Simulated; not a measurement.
```yaml
crystal:
  periodic: [true, true, true]
  atoms:
    - {symbol: C, position_ang: [-0.012215, -0.855403, 1.534387]}
    - {symbol: C, position_ang: [0.880094, -0.704351, 0.568639]}
    - {symbol: O, position_ang: [0.862004, 0.265667, -0.381783]}
    - {symbol: B, position_ang: [-0.263922, 0.663800, -1.036584]}
    - {symbol: O, position_ang: [-0.136860, 1.752990, -1.830372]}
    - {symbol: H, position_ang: [0.108647, -1.657924, 2.248893]}
    - {symbol: H, position_ang: [-0.864055, -0.195438, 1.641759]}
    - {symbol: H, position_ang: [1.750485, -1.345995, 0.477350]}
    - {symbol: H, position_ang: [-1.294169, 0.060359, -0.923060]}
    - {symbol: H, position_ang: [-0.947010, 1.965195, -2.296130]}
basis:
  gaussian: {orbitals: x2c-TZVPPall, fitting: {mean_field: cc-pVTZ-jkfit}, final_grid: {core_spheres: 5, valence_spheres: 4, degree: 11}}
hamiltonian: {xc: {name: HSE06}}
output: {forces: true}
```

```sh
$ dft run in.yaml --threads 2 --pin off --events-out ev --progress --plain --max-ram 4352MiB
```

Output, abridged:

```
Error: YAML parse error: error: line 2 column 3: crystal: missing field `lattice` (a structure is typed as `lattice` and `atoms`, a molecule's as `atoms` in Å alone, or read from a run's directory, `checkpoint`)
 --> <input>:2:3
1 | crystal:
2 |   periodic: [true, true, true]
3 |   atoms:
4 |     - {symbol: C, position_ang: [-0.012215, -0.855403, 1.534387]}
```

Task: Something in this input is off. What?

Result: The molecule is marked periodic without a cell. The program refused the input.

HSE06 is defined as in plane-wave codes.
